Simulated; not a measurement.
Species: Cf71+. Configuration: [Ar] 3d9 (the NIST ground configuration). Method: scalar-relativistic Kohn-Sham, LDA (Slater exchange, VWN5 correlation), spin-polarised, spherical densities, finite nucleus; open shells are filled with parallel spins first (spin-orbit coupling, left out, can overturn this in heavy ions); Fermi nuclear charge, rms radius 5.84 fm (estimated from 0.836 A^(1/3) + 0.57 fm); computed with a radial shooting solver on a logarithmic mesh with Libxc functionals.

Radial electron density D(r) = 4 pi r^2 rho(r):

| r (bohr) | D(r) (e/bohr) | spin D(r) |
|---|---|---|
| 0.001088 | 33.92 | -0.000295 |
| 0.001351 | 43.62 | -0.000375 |
| 0.001676 | 55.35 | -0.000470 |
| 0.002081 | 69.12 | -0.000575 |
| 0.002562 | 84.00 | -0.000683 |
| 0.003179 | 100.4 | -0.000791 |
| 0.003946 | 116.6 | -0.000875 |
| 0.004897 | 130.6 | -0.000900 |
| 0.006078 | 140.3 | -0.000785 |
| 0.007543 | 143.7 | -0.000313 |
| 0.009362 | 140.2 | 0.00116 |
| 0.01153 | 132.2 | 0.00525 |
| 0.01431 | 124.5 | 0.0173 |
| 0.01775 | 124.7 | 0.0505 |
| 0.02204 | 138.2 | 0.137 |
| 0.02735 | 162.4 | 0.346 |
| 0.03394 | 183.9 | 0.808 |
| 0.04212 | 185.7 | 1.72 |
| 0.05186 | 165.0 | 3.19 |
| 0.06437 | 139.0 | 5.32 |
| 0.07989 | 134.5 | 7.55 |
| 0.09915 | 149.9 | 8.79 |
| 0.1231 | 149.6 | 8.04 |
| 0.1527 | 109.9 | 5.46 |
| 0.1895 | 53.54 | 2.58 |
| 0.2334 | 16.76 | 0.819 |
| 0.2896 | 2.801 | 0.144 |
| 0.3595 | 0.2285 | 0.0127 |
| 0.4461 | 0.007781 | 0.000480 |

D(r) has 3 maxima, at r = 0.00748, 0.0386, 0.111 bohr, and minima at 0.0160, 0.0743 bohr, inside which lie 1.85, 11.05 electrons.

Timing: the calculation behind this took 0.16 s of wall time on one thread (processor not recorded).
